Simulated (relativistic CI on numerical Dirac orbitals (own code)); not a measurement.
Radial parameters of Db XXIII

These numbers are calculated, not measured: Dirac-Coulomb-Breit CI, KLI orbitals optimised for each configuration, model QED (radiative potential, 1s self-energy scaled to tabulated hydrogen-like ionisation energies), unscaled Slater integrals (own radial code, finite nucleus).

Slater integrals F^k, G^k are unscaled and averaged over j, outside the closed core [Xe] 4f14 5d10; ζ comes from projecting the Hamiltonian with its Breit term on Σ l·s of the shell.

- 5f3.6s2: F^2(5f,5f) = 144890, F^4(5f,5f) = 98418, F^6(5f,5f) = 73957, ζ(5f) = 10942 cm⁻¹; <r>(5f) = 0.7086, <r^2>(5f) = 0.5708 (bohr units).
- 5f5: F^2(5f,5f) = 144000, F^4(5f,5f) = 97798, F^6(5f,5f) = 73474, ζ(5f) = 10623 cm⁻¹; <r>(5f) = 0.7138, <r^2>(5f) = 0.5789 (bohr units).
- 5f4.6s: F^2(5f,5f) = 144410, F^4(5f,5f) = 98080, F^6(5f,5f) = 73693, ζ(5f) = 10782, G^3(5f,6s) = 55344 cm⁻¹; <r>(5f) = 0.7114, <r^2>(5f) = 0.5751, <r>(6s) = 0.9314, <r^2>(6s) = 0.9614 (bohr units).

Averages of the first 10 configurations, taken without configuration mixing, which lowers the lowest level and can move excited configurations by several eV; other configurations of the list can lie among them:

| Configuration | Parity | States | Average energy above the lowest level (eV) |
| --- | --- | --- | --- |
| 5f3.6s2 | odd | 364 | 12.0 |
| 5f5 | odd | 2002 | 46.9 |
| 5f4.6s | even | 2002 | 28.2 |
| 5f3.6s.6p | even | 4368 | 80.5 |
| 5f2.6s2.6p | odd | 546 | 64.6 |
| 5f2.6s.6p2 | even | 2730 | 135.3 |
| 5f2.6s2.5g | even | 1638 | 179.4 |
| 5f2.6s2.6d | even | 910 | 146.5 |
| 5f.6s2.6p.6d | even | 840 | 202.0 |
| 5f2.6s2.7s | even | 182 | 201.5 |

Timing: the run behind this took 2.3 s (wall time) on one thread of Arm Neoverse V1. The host was shared with other jobs.
